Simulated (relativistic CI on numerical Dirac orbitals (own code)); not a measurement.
Computed by Dirac-Coulomb-Breit CI, KLI orbitals optimised for each configuration, model QED, unscaled Slater integrals (own radial code, finite nucleus).

The strongest absorption lines from the ground level of an ion, among the configurations computed and to levels below about 668 eV (vacuum wavelength in Å, gf): 21.153 (0.048), 21.319 (0.056), 21.661 (0.73), 21.769 (0.47), 21.868 (0.16), 22.065 (0.088), 63.781 (1.9), 151.95 (0.39).

(1) Which ion is it?
A. Cf35+
B. Cf39+
C. Md40+
D. Cf37+

Results:

(1) D. Cf37+ has 61 electrons and the ground level 4d¹⁰4f¹⁴5s ²S1/2; the strongest line goes to 4d¹⁰4f¹⁴5p ²P°3/2. The pattern of lines fixes the number of electrons, and along that sequence the line energies rise steadily with the charge (about as its square where n changes within one kind of shell, about linearly where n is kept but much faster in heavy ions where fine structure, which grows about as Z⁴, sets the gap, and irregularly where shells cross), which fixes Z. Configurations outside the model, such as inner-shell arrays, can give stronger lines. At this charge energies of transitions that change n are usually good to better than 1 %, and those within a shell (Δn = 0) to a few per cent.

LS names give the leading component of a level, which can be under half, so a name can repeat, a term be missing and a line seem to break the LS rules.

The run behind this took 1.3 s (wall time) on one thread (processor not recorded).
